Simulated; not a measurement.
# One molecule, several partners

CH₂O (SMILES C=O) beside different partners, each pair relaxed from a docking trial to one local arrangement, named by its closest contact against the van der Waals radii; a more strongly bound one may exist. Pairs that react, share a proton or have a doubtful reference are left out. Counterpoise interaction energies from the frozen fragments; negative means bound. Gas-phase electronic energies, without zero-point energy, by CCSD(T) at an estimated basis limit (MP2 extrapolated from triple and quadruple zeta, plus CCSD(T) − MP2 in triple zeta); the program, def2-TZVPPD and QZVPPD, frozen cores, core potentials past krypton, on PBE0-D4/def2-TZVP structures. Extrapolation: Hartree–Fock as exp(−7.88 √X), correlation as X^−2.97.

| partner | closest contact, atom of CH₂O first (Å) | interaction energy (kcal/mol) |
| --- | --- | --- |
| SbH₃ | O···Sb 3.24 | -2.56 |
| OCS | O···C 3.08 | -1.89 |
| SiH₃F (SMILES [SiH3]F) | O···Si 3.02 | ? |
| HCN | O···H 2.04 | -4.58 |
| NH₃ | O···H 2.29 | -3.75 |
| SO₂ | O···S 2.62 | -5.09 |

What is the interaction energy with SiH₃F (SMILES [SiH3]F)? (An estimate is asked for; the value comes from the calculation.)

Computed: -3.71 kcal/mol. It counts from the two fragments frozen as in the pair.

T1 diagnostic: at most 0.022. The filled d shells of Sb are correlated in sets not built for that, so values that involve them are less sure.

For scale, one of the runs: CCSD(T)/def2-TZVPPD, 250 basis functions, launched by `dft run in.yaml --threads 4 --pin off --events-out ev --progress --plain --max-ram 9574MiB`. Hardware: 4 CPU threads of an Arm Neoverse V2, shared host. Wall time 110 s; peak host memory 5.3 GiB.
